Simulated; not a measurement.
Species: Cu7+. Configuration: [Ne] 3s2 3p(1/2: 2, 3/2: 3) 3d(3/2: 4, 5/2: 1) (not the ground configuration). Calculated with a radial shooting solver on a logarithmic mesh with Libxc functionals: Dirac Kohn-Sham, PBE, spin-unpolarised, spherical densities, finite nucleus; Fermi nuclear charge, rms radius 3.8823 fm.

Normalised radial functions P(r) = r R(r) (large component), r in bohr:

```
   r/bohr * 2p3/2, o 3d3/2 (the largest magnitude, 2.14, reaches the edge; | marks zero, & curves that meet)
 0.003079 &
 0.003883 &
 0.004897 &
 0.006176 o*
 0.007726 o*
 0.009744 o *
  0.01229 o *
   0.0155 o   *
  0.01954 o    *
  0.02445 o       *
  0.03083 o          *
  0.03889 o               *
  0.04904 |o                    *
  0.06185 |o                            *
  0.07799 | o                                   *
  0.09758 |  o                                          *
   0.1231 |     o                                             *
   0.1552 |        o                                             *
   0.1957 |            o                                       *
   0.2468 |                 o                          *
   0.3113 |                      o          *
   0.3894 |                    *      o
   0.4911 |          *                   o
   0.6193 |   *                         o
    0.781 |*                         o
    0.985 *                   o
    1.242 *            o
    1.554 *      o
     1.96 *  o
    2.472 *o
```

2p3/2: eigenvalue -1076.3 eV, 0 radial nodes, <r> = 0.207 bohr, 90 % of the charge inside 0.339 bohr. 3d3/2: eigenvalue -150.69 eV, 0 radial nodes, <r> = 0.698 bohr, 90 % of the charge inside 1.12 bohr.

Timing: the run behind this needed 0.06 s of wall time on one thread (processor not recorded).
